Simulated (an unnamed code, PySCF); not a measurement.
This unnamed-code input computes a BLYP/def2-TZVPD energy for CaCl₂ in a triplet state at a strongly bent geometry (an excited state; the molecule's ground state is a closed-shell singlet):

Unnamed-code input:
```yaml
crystal:
  periodic: [false, false, false]
  atoms:
    - {symbol: Ca, position_ang: [0.08875885, -1.41844700, -0.20576368]}
    - {symbol: Cl, position_ang: [0.91081076, 1.02699086, -0.79132355]}
    - {symbol: Cl, position_ang: [-1.01523293, 0.64177031, 1.03339847]}
basis:
  gaussian:
    orbitals: def2-TZVPD
hamiltonian:
  xc: {name: BLYP}
magnetization: {spin_polarized: true, initial_magnetization: 2}
output: {forces: true}
```

**Question.** Write the same calculation for PySCF and say what it gives.

**Answer.** 
```python
from pyscf import gto, scf, dft

mol = gto.M(
    atom='''
    Ca    0.08875885   -1.41844700   -0.20576368
    Cl    0.91081076    1.02699086   -0.79132355
    Cl   -1.01523293    0.64177031    1.03339847
    ''',
    basis='def2-tzvpd',
    charge=0,
    spin=2,
    verbose=4,
)

mf = dft.UKS(mol, xc='blyp').density_fit(auxbasis='def2-universal-jkfit')
mf.grids.level = 3
mf.conv_tol = 1e-9
mf.max_cycle = 100
mf.max_memory = 1500
mf.kernel()
if not mf.converged:
    mf = mf.newton()
    mf.kernel(mf.make_rdm1())
for _ in range(2):
    mo, _, stable, _ = mf.stability(return_status=True)
    if stable:
        break
    mf.kernel(mf.make_rdm1(mo, mf.mo_occ))
mf.analyze()
```
It gives -1598.06098 Eh, and the unnamed code -1598.06094 Eh, a difference of 0.03 mEh, from the treatment of integrals and grids.
